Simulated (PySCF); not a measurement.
Isomers of C6H10N2OSi, mass 154.056 u with the commonest isotopes. Method used: PBE0/pcSseg-1 in PySCF (dipole) on a GFN2-xTB geometry, gas phase. One conformer each, none proved a minimum here; rigid rotors.

**Question.** Order these by rotational constant A, smallest first.
A. `[CH2:1]=[CH:2][CH2:3][N:4]([SiH2:5][C:6]#[N:7])[C:8]([CH3:9])=[O:10]` with C1–C2–C3–N4 -117°, C2–C3–N4–Si5 83°, C3–N4–Si5–C6 -108°, C3–N4–C8–C9 -5°
B. `[CH2:1]=[C:2]([C:3]#[N:4])[CH2:5][NH:6][SiH2:7][C:8]([CH3:9])=[O:10]` with C1–C2–C5–N6 0°, C2–C5–N6–Si7 -91°, C5–N6–Si7–C8 169°, N6–Si7–C8–C9 168°
C. `[CH3:1][C:2](=[O:3])[SiH2:4][NH:5][CH2:6]/[CH:7]=[CH:8]\[C:9]#[N:10]` with C1–C2–Si4–N5 164°, C2–Si4–N5–C6 173°, Si4–N5–C6–C7 -87°, N5–C6–C7–C8 127°

**Answer.** A (1255 MHz), C (2717 MHz), B (3472 MHz).

**Question.** Order these by rotational constant B, largest first.
A. `[CH2:1]=[C:2]([C:3]#[N:4])[CH2:5][NH:6][SiH2:7][C:8]([CH3:9])=[O:10]` with C1–C2–C5–N6 0°, C2–C5–N6–Si7 -91°, C5–N6–Si7–C8 169°, N6–Si7–C8–C9 168°
B. `[CH2:1]=[CH:2][CH2:3][N:4]([SiH2:5][C:6]#[N:7])[C:8]([CH3:9])=[O:10]` with C1–C2–C3–N4 -117°, C2–C3–N4–Si5 83°, C3–N4–Si5–C6 -108°, C3–N4–C8–C9 -5°
C. `[CH3:1][C:2](=[O:3])[SiH2:4][NH:5][CH2:6]/[CH:7]=[CH:8]\[C:9]#[N:10]` with C1–C2–Si4–N5 164°, C2–Si4–N5–C6 173°, Si4–N5–C6–C7 -87°, N5–C6–C7–C8 127°

**Answer.** B (999.1 MHz), C (456.8 MHz), A (444.3 MHz).

**Question.** Order these by dipole moment, smallest first.
A. `[CH3:1][C:2](=[O:3])[SiH2:4][NH:5][CH2:6]/[CH:7]=[CH:8]\[C:9]#[N:10]` with C1–C2–Si4–N5 164°, C2–Si4–N5–C6 173°, Si4–N5–C6–C7 -87°, N5–C6–C7–C8 127°
B. `[CH2:1]=[C:2]([C:3]#[N:4])[CH2:5][NH:6][SiH2:7][C:8]([CH3:9])=[O:10]` with C1–C2–C5–N6 0°, C2–C5–N6–Si7 -91°, C5–N6–Si7–C8 169°, N6–Si7–C8–C9 168°
C. `[CH2:1]=[CH:2][CH2:3][N:4]([SiH2:5][C:6]#[N:7])[C:8]([CH3:9])=[O:10]` with C1–C2–C3–N4 -117°, C2–C3–N4–Si5 83°, C3–N4–Si5–C6 -108°, C3–N4–C8–C9 -5°

**Answer.** A (2.55 D), B (4.37 D), C (6.29 D).

```json
{"SMILES": "C=CCN([SiH2]C#N)C(C)=O", "point group": "C1", "Ia (u·Å²)": "402.62", "Ib (u·Å²)": "505.82", "Ic (u·Å²)": "715.63", "κ": "0.07", "μa (D)": "5.53", "μb (D)": "1.96", "μc (D)": "2.26"}
{"SMILES": "CC(=O)[SiH2]NC/C=C\\C#N", "point group": "C1", "Ia (u·Å²)": "185.97", "Ib (u·Å²)": "1106.30", "Ic (u·Å²)": "1205.69", "κ": "-0.97", "μa (D)": "1.85", "μb (D)": "1.38", "μc (D)": "1.09"}
{"SMILES": "C=C(C#N)CN[SiH2]C(C)=O", "point group": "C1", "Ia (u·Å²)": "145.54", "Ib (u·Å²)": "1137.52", "Ic (u·Å²)": "1182.57", "κ": "-0.99", "μa (D)": "4.18", "μb (D)": "0.54", "μc (D)": "1.16"}
```

Cost: 3 timed runs behind this (PBE0/pcSseg-1 NMR shielding; inputs of 20 atoms) took 47 s to 1.9 min of wall time each, on one thread of Arm Neoverse N1 or Arm Neoverse V2. The hosts were shared, so the times are rough.
